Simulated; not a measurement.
Values are calculated unless marked as measured or tabulated.
Task: Coulomb parameter of the 6d shell of neutral meitnerium in the model configuration [Rn] 5f14 6d6 7s2 7p1, as a second difference U = [E(n + 0.25) + E(n - 0.25) - 2 E(n)] / (0.25)^2 with all orbitals relaxed. "Bare": the charge of the atom changes with n. "Screened": the 7p shell takes up the change at fixed total charge, which measures U(6d,6d) + U(7p,7p) - 2 U(6d,7p). Level of theory: scalar-relativistic Kohn-Sham, LDA (Slater exchange, Perdew-Wang correlation), spin-unpolarised, spherical densities, finite nucleus; Fermi nuclear charge, rms radius 6.02 fm (estimated from 0.836 A^(1/3) + 0.57 fm) (a radial shooting solver on a logarithmic mesh with Libxc functionals). Estimate both.

Result: U(bare) = 8.459 eV, U(screened by 7p) = 1.870 eV, against the Slater integral F0(6d,6d) = 13.002 eV with frozen orbitals. The step up makes a negative ion, whose loosely bound charge lowers the bare value.

Run times: 5 timed runs behind this needed 0.16 to 0.18 s of wall time each (median 0.16 s), on one thread (processor not recorded).
